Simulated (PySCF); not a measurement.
H₅B₃N₃, doublet, geometry from GFN2-xTB.

Input for PySCF:
```python
from pyscf import gto, scf, mp

mol = gto.M(
    atom='''
B    -0.910625    1.131495    0.290768
N    -1.376959   -0.125734    0.016191
B    -0.697194   -1.278310   -0.271863
N     0.738839   -1.115496   -0.281443
B     1.357802    0.123985   -0.015966
N     0.530975    1.231447    0.266511
H    -1.573257    2.068270    0.528503
H    -1.184589   -2.320098   -0.496074
H     1.295052   -1.931439   -0.487825
H     2.528002    0.230840   -0.029726
H     0.934891    2.135062    0.461604
''',
    basis='6-311g**',
    charge=0,
    spin=1,
    verbose=3,
)

mf = scf.UHF(mol)
mf.kernel()

pt = mp.MP2(mf, frozen=6)
pt.kernel()
print('E(MP2) = %.10f' % pt.e_tot)
```

Task: Predict the nuclear repulsion energy from MP2/6-311G** in PySCF.

Result: 190.9425 Eh

Task: Estimate the SCF-reference dipole moment that MP2/6-311G** returns for this input.

Result: 0.70 D

Task: What is the computed MP2 correlation energy (MP2/6-311G**)?

Result: -0.7369 Eh

These values belong to the state on which the SCF converged, which isn't shown to be the lowest.
